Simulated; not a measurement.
The numbers below are computed, except where a source is named.
Ds, configuration [Rn] 5f13 6d8 7s1 7p2 (a chosen configuration; the ground configuration is not known).

Code: a radial shooting solver on a logarithmic mesh with Libxc functionals. Model: Dirac Kohn-Sham, PBE, spin-unpolarised, spherical densities, point nucleus; open shells are shared between the two j in proportion to 2j + 1.

Energy parts (eV):
| part | energy |
|---|---|
| total | -1229742.11 |
| kinetic | 1757376.37 |
| electron-nucleus | -3407876.17 |
| Hartree | 439240.06 |
| exchange-correlation | -18482.37 |

Orbitals (lengths in bohr, moments of r in powers of bohr):
orbital      occ.  eigenvalue (eV)       <r^4>   <1/r>
1s1/2           2        -183503.8   6.850e-08   182.8
2s1/2           2        -36967.29   8.341e-06   48.51
2p1/2           2        -35778.30   4.460e-06   48.11
2p3/2           4        -25945.25  0.00001275   28.13
3s1/2           2        -9851.432   0.0003011   16.96
3p1/2           2        -9325.942   0.0002469   16.76
3p3/2           4        -6957.173   0.0005262   11.43
3d3/2           4        -6215.533   0.0003178   11.33
3d5/2           6        -5803.969   0.0003855   10.53
4s1/2           2        -2788.741    0.005694   7.188
4p1/2           2        -2543.389    0.005567   7.039
4p3/2           4        -1873.585     0.01069   5.230
4d3/2           4        -1515.126     0.01020   5.061
4d5/2           6        -1405.527     0.01195   4.773
4f5/2           6        -934.6253    0.009952   4.557
4f7/2           8        -902.6335     0.01071   4.449
5s1/2           2        -715.7443     0.08397   3.301
5p1/2           2        -609.5043     0.09332   3.174
5p3/2           4        -420.5227      0.1784   2.476
5d3/2           4        -272.1759      0.2406   2.271
5d5/2           6        -245.1870      0.2846   2.153
6s1/2           2        -130.1614       1.510   1.456
6p1/2           2         -93.1909       2.080   1.336
5f5/2     5.57143         -71.6686      0.6676   1.771
5f7/2     7.42857         -66.1687      0.7377   1.726
6p3/2           4         -54.7532       4.758   1.034
6d3/2         3.2         -14.3962       17.87  0.7735
7s1/2           1         -12.5745       66.95  0.5323
6d5/2         4.8         -11.3957       24.78  0.7164
7p1/2    0.666667          -5.3990       195.9  0.4175
7p3/2     1.33333          -2.4620       781.0  0.2952

The highest occupied level is 7p3/2 at -2.462 eV. Summed over all electrons, <r^2> = 100.0 bohr^2, which gives a Langevin (diamagnetic) susceptibility term of -79.2 x 10^-6 cm^3/mol. The density falls to 0.001 e/bohr^3 at r = 4.99 bohr.

The run behind this needed 0.25 s on one thread (processor not recorded).
